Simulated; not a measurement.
Reaction (formal exchange of groups at a C–Al bond): `[CH3][AlH][CH]=O` + `BBr` → `O=CBBr` + `[CH3][AlH2]`

Isolated molecules relaxed with PBE0-D4/def2-TZVP; ΔE leaves out vibrations. CCSD(T)/CBS adds triple-zeta CCSD(T) − MP2 to the extrapolated MP2 energy (def2 sets, frozen cores). This one scheme is used for every species. DFT in def2-TZVPP. B3LYP here is the variant with VWN-RPA as its local correlation; programs differ in this. HSE06 is defined as in plane-wave codes. For Br outer-core shells are correlated without core-valence functions, which leaves a few kJ/mol of doubt a bond. Scalar relativity is left out up to krypton. One conformer a species, not always the lowest.

`[CH3][AlH][CH]=O`:

Cartesian coordinates in Å:
```
C 0.641 0.284 -1.340
Al -0.474 0.604 0.217
C -0.500 -0.850 1.638
O 0.230 -1.807 1.487
H 0.033 0.217 -2.249
H 1.206 -0.645 -1.241
H 1.348 1.104 -1.501
H -1.344 1.919 0.432
H -1.140 -0.826 2.558
```

`BBr`:

Cartesian coordinates in Å:
```
B 0.007 -0.151 -0.124
Br -0.059 1.310 1.075
H -0.963 -0.382 -0.771
H 1.015 -0.777 -0.180
```

`O=CBBr`:

Cartesian coordinates in Å:
```
O -0.036 -1.588 0.793
C -0.522 -0.654 0.196
B 0.474 0.439 -0.356
Br 0.426 2.147 0.456
H -1.627 -0.561 0.104
H 1.285 0.216 -1.195
```

`[CH3][AlH2]`:

Cartesian coordinates in Å:
```
C -0.521 0.249 0.684
Al 0.617 -0.262 -0.815
H -1.431 0.763 0.365
H -0.841 -0.651 1.224
H -0.001 0.880 1.409
H -0.011 -0.563 -2.244
H 2.188 -0.415 -0.622
```

Question: Is it downhill or uphill in electronic energy at CCSD(T)/CBS, and by how much? (An estimate is asked.)

Answer: The calculation gave: Downhill: ΔE = -0.08 eV.

Question: What do these levels give: PBE0-D4, B3LYP-D4, HSE06-D4, B2PLYP, PBE, r2SCAN, BHLYP, CAM-B3LYP, HF/def2-SVP, CCSD/def2-SVP, CCSD(T)/def2-SVP, CCSD(T)/def2-TZVPP? (An estimate is asked.)

Answer: the program gave: PBE0-D4 -0.13, B3LYP-D4 -0.10, HSE06-D4 -0.13, B2PLYP -0.09, PBE -0.13, r2SCAN -0.14, BHLYP -0.09, CAM-B3LYP -0.10, HF/def2-SVP -0.14, CCSD/def2-SVP -0.16, CCSD(T)/def2-SVP -0.17, CCSD(T)/def2-TZVPP -0.09 eV.

Largest T1 diagnostic among the species: 0.014.

At CCSD(T), def2-SVP lies −0.09 eV from the extrapolated value and def2-TZVPP −0.01 eV. Leaving LDA and LC-ωPBE aside and taking each functional with its dispersion term where it has one, the values, not all of them listed here, spread over 0.17 eV, from B97M-V to ωB97M-V. LDA lies −0.07 eV from PBE without D4.

Wall times of runs on species here (4 to 9 atoms): HSE06-D4/def2-TZVPP single point (2 runs), 1.6 to 1.8 s each; PBE0-D4/def2-TZVPP single point (4 runs), 1.2 to 8.5 s each; LC-wPBE/def2-TZVPP single point (2 runs), 2.8 to 8 s each; B97M-V/def2-TZVPP single point (4 runs), 4.2 to 25 s each; PBE0-D4/def2-TZVP relaxation (4 runs), 4.3 s to 2.3 min each; PBE0-D4/def2-TZVP vibrational analysis (4 runs), 18 s to 4.5 min each. They ran on 2 threads of AMD EPYC 7571 or Arm Neoverse V1 (where recorded). Some hosts were shared, and the program was a development build.
